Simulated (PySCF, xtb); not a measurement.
Al2(mu-OH)2(H)4 (Al2H6O2), SMILES [OH][AlH2].[OH][AlH2] (of the two monomers; the molecule is their bridged dimer), neutral, multiplicity 1.

GFN2-xTB run with xtb at its own geometry gives an orbital gap of 6.05 eV and a dipole moment of 0.00 D.

Coordinates come from a PBE0-D3(BJ)/def2-SVP optimisation. A frequency run showed that this geometry is not a minimum. The isomer is the one that the SMILES or the coordinates give; other isomers of the formula were not compared.

### Question
What does PBE/def2-TZVP (PySCF) give? (Estimate from the structure and the level; the computed values follow.)

### Answer
gap 5.01 eV (levels -6.39 and -1.38 eV), dipole 0.00 D.
